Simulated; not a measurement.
The numbers below are computed, except where a source is named.
Kinetic energies: the exact non-interacting value of the Kohn-Sham orbitals and orbital-free approximations, as 100 (|E| - |E exact|)/|E exact|, negative where the magnitude is too small. Species: Re [Xe] 4f14 5d5 6s2; Bk37+ [Kr] 4d10 4f14; Mt4+ [Rn] 5f14 6d5. Level of theory: non-relativistic Kohn-Sham, r2SCAN, spin-polarised, spherical densities, point nucleus; meta-GGA in the generalised Kohn-Sham scheme (a radial shooting solver on a logarithmic mesh with Libxc functionals). Every spin shell is full or empty, so the densities are truly spherical. Functionals are evaluated on that one density, not self-consistently.

functional,Re,Bk37+,Mt4+
exact (hartree),15784.7,28436.8,38380.4
Thomas-Fermi,-4.74,-4.39,-4.16
von Weizsacker,-63.78,-65.87,-68.10
TF + vW,+31.48,+29.74,+27.74
TF + vW/9,-0.72,-0.59,-0.62
LC94,-0.01,+0.08,+0.05
APBEK,+0.02,+0.10,+0.06
revAPBEK,+0.17,+0.23,+0.18
Perdew 92,-0.71,-0.59,-0.61
LKT,+16.30,+15.43,+14.19
Ernzerhof,-0.50,-0.37,-0.44

Time and hardware: 3 timed runs behind this took 0.31 to 0.47 s of wall time each, on one thread (processor not recorded).
